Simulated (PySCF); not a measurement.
Si(CCH)(OH)3 (C2H4O3Si), SMILES C#C[Si](O)(O)O. Heavy atoms are numbered as in [CH:1]#[C:2][Si:3]([OH:4])([OH:5])[OH:6]. Hydrogens are named by the atom that carries them.

Geometry optimised at PBE-D3(BJ)/def2-SVP. The structure was generated by enumeration, and PubChem lists no compound with its InChIKey, so it may never have been made. Other conformers were not sampled.

All values below come from ωB97X/def2-TZVP in PySCF.

Atomic charges (e), one atom of each kind:

```csv
atom,IAO,Löwdin,Mulliken,meta-Löwdin
C1 (CH),-0.17,-0.09,-0.19,-0.14
C2,-0.40,-0.19,-0.29,-0.35
Si3,1.64,-0.12,0.83,1.50
O4 (OH),-0.80,-0.10,-0.53,-0.75
H on C1,0.20,0.13,0.21,0.18
H on O4,0.37,0.19,0.34,0.36
```

Problem. Give the Mayer and Wiberg (Löwdin basis) orders of the bonds. (Estimate from the structure and the level; the computed values follow.)

Solution. 
```json
[
 {"bond": "C1–C2", "Mayer": "2.89", "Wiberg": "3.02"},
 {"bond": "C2–Si3", "Mayer": "0.85", "Wiberg": "1.06"},
 {"bond": "Si3–O4", "Mayer": "1.21", "Wiberg": "1.64"},
 {"bond": "Si3–O5", "Mayer": "1.21", "Wiberg": "1.64"},
 {"bond": "Si3–O6", "Mayer": "1.21", "Wiberg": "1.64"}
]
```
